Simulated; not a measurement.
All-electron atom: Np in [Rn] 5f4 6d1.5 7s1.5 (fractional occupations, a model configuration).

All-electron calculation, Dirac Kohn-Sham, PBEsol, spin-unpolarised, spherical densities, point nucleus; open shells fill j = l - 1/2 first. Program: a radial shooting solver on a logarithmic mesh with Libxc functionals.

Energy parts (eV):
total: -785658.70
kinetic: 970110.66
electron-nucleus: -2035231.29
Hartree: 292559.52
exchange-correlation: -13097.59

Orbitals (lengths in bohr, moments of r in powers of bohr; r(90%) holds 90 % of the orbital's charge):
orbital  occ.  eigenvalue (eV)  r(90%)      <r>  small-component weight
1s1/2       2        -118899.9  0.0249  0.01342                1.31e-01
2s1/2       2        -22296.09  0.0880  0.05556                3.09e-02
2p1/2       2        -21501.84  0.0762  0.04494                3.10e-02
2p3/2       4        -17461.77  0.0899  0.05531                2.61e-02
3s1/2       2        -5647.565   0.214   0.1448                1.06e-02
3p1/2       2        -5287.683   0.206   0.1359                1.06e-02
3p3/2       4        -4354.141   0.232   0.1546                9.12e-03
3d3/2       4        -3788.730   0.207   0.1332                9.02e-03
3d5/2       6        -3600.542   0.214   0.1387                8.66e-03
4s1/2       2        -1447.878   0.450   0.3144                3.87e-03
4p1/2       2        -1285.505   0.453   0.3126                3.77e-03
4p3/2       4        -1040.682   0.505   0.3495                3.21e-03
4d3/2       4        -783.4464   0.512   0.3457                3.00e-03
4d5/2       6        -738.5993   0.527   0.3567                2.86e-03
4f5/2       6        -400.2703   0.534   0.3449                2.52e-03
4f7/2       8        -388.4728   0.542   0.3503                2.47e-03
5s1/2       2        -323.2344   0.922   0.6533                1.26e-03
5p1/2       2        -259.7262   0.966   0.6789                1.16e-03
5p3/2       4        -200.8941    1.08   0.7583                9.67e-04
5d3/2       4        -108.2205    1.23   0.8469                7.72e-04
5d5/2       6         -99.4797    1.27   0.8750                7.29e-04
6s1/2       2         -48.8511    2.05    1.441                3.06e-04
6p1/2       2         -30.4549    2.33    1.614                2.43e-04
6p3/2       4         -20.9248    2.70    1.864                1.82e-04
7s1/2     1.5          -4.0735    5.95    4.052                3.57e-05
5f5/2       4          -3.8111    2.31    1.412                3.22e-04
5f7/2       0          -2.8640    2.42    1.468                3.05e-04
6d3/2     1.5          -2.1977    5.16    3.219                6.14e-05
6d5/2       0          -1.7184    5.63    3.484                5.22e-05

The highest occupied level is 6d3/2 at -2.198 eV. The configuration is held as typed, so some empty levels lie below it. The density falls to 0.001 e/bohr^3 at r = 5.26 bohr. Summed over all electrons, <r^2> = 100.9 bohr^2, which gives a Langevin (diamagnetic) susceptibility term of -80 x 10^-6 cm^3/mol.

Run time: the run behind this needed 0.26 s of wall time on one thread (processor not recorded).
